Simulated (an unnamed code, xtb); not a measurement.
## C3H6ClK: which of two structures lies lower

Structure I is a singlet given by its coordinates and structure II is a singlet given by its coordinates. Both are gas-phase species (loosely bound parts included), relaxed with PBE-D3(BJ)/def2-SVP.

I (Å):

```xyz
11

C    -0.9810   -2.0428   -1.2148
C    -0.7953   -0.7407   -1.9213
C    -1.7574   -0.0082   -2.5270
Cl   -0.7787   -0.8294    2.1322
K    -1.9800    1.0456    0.5892
H    -0.2545   -2.7971   -1.5834
H    -0.7827   -1.9145   -0.1178
H    -2.0066   -2.4440   -1.3428
H     0.2367   -0.3379   -1.9195
H    -1.5272    0.9434   -3.0341
H    -2.7986   -0.3725   -2.5908
```

Close contacts (Å): C1–C2 1.49, C2–C3 1.35, C2–K5 3.30, C3–K5 3.30, Cl4–K5 2.71, C1–H6 1.11, C1–H7 1.12, C1–H8 1.11, C2–H9 1.11, C3–H10 1.10, C3–H11 1.10.

II (Å):

```xyz
11

C    -1.1451   -2.2944   -0.8968
C    -1.7891   -2.0945    0.4440
C    -1.8491   -0.9364    1.1344
Cl   -4.5042   -1.1208    3.5748
K    -5.0227   -1.1011    0.9268
H    -1.8529   -2.7304   -1.6352
H    -0.3015   -3.0146   -0.8257
H    -0.7503   -1.3453   -1.3112
H    -2.2167   -3.0001    0.9203
H    -2.3337   -0.8885    2.1316
H    -1.4069   -0.0113    0.7217
```

Close contacts (Å): C1–C2 1.50, C2–C3 1.35, C3–K5 3.18, Cl4–K5 2.70, C1–H6 1.11, C1–H7 1.11, C1–H8 1.11, C2–H9 1.11, C3–H10 1.11, C3–H11 1.11.

Problem. Estimate E(II) − E(I) at the level CCSD(T)/def2-SVP + ΔMP2/def2-TZVPP.

Solution. Calculated at CCSD(T)/def2-SVP + ΔMP2/def2-TZVPP: E(II) − E(I) = +5.82 kJ/mol, so structure I lies lower.

Level by level:

```csv
level,geometry,E(II) − E(I) (kJ/mol),departure from the last row (kJ/mol),"job, with rough time for the two"
PBE-D3(BJ)/def2-SVP,PBE-D3(BJ)/def2-SVP,+10.51,+4.68,"optimisation, 56 s"
HF/def2-SVP,PBE-D3(BJ)/def2-SVP,+4.63,−1.20,part of the CCSD(T) run
MP2/def2-SVP,PBE-D3(BJ)/def2-SVP,+7.48,+1.66,part of the CCSD(T) run
CCSD(T)/def2-SVP,PBE-D3(BJ)/def2-SVP,+7.12,+1.29,single point
CCSD(T)/def2-SVP + ΔMP2/def2-TZVPP,PBE-D3(BJ)/def2-SVP,+5.82,,"single point, 43 s"
```

None of the levels shown reverses the order. The largest departure from CCSD(T)/def2-SVP + ΔMP2/def2-TZVPP is that of PBE-D3(BJ)/def2-SVP, 4.68 kJ/mol. Levels run at GFN2-xTB geometries aren't shown. The last row adds to CCSD(T) the change of the MP2 difference between the two basis sets, here −1.29 kJ/mol.

With harmonic frequencies from PBE-D3(BJ)/def2-SVP (ideal gas, rigid rotor, one conformer each, 298.15 K, 1 atm): on the last row, ΔE + ΔZPE = +6.18 kJ/mol. A mode under 50 cm⁻¹ makes harmonic enthalpies and free energies unreliable, so none is given.

The correlated steps freeze 13 core orbitals; the last core shell of K is correlated, in a basis made for valence electrons. Programs: unnamed code; the last row on 2 threads of Arm Neoverse V1 on a shared host.
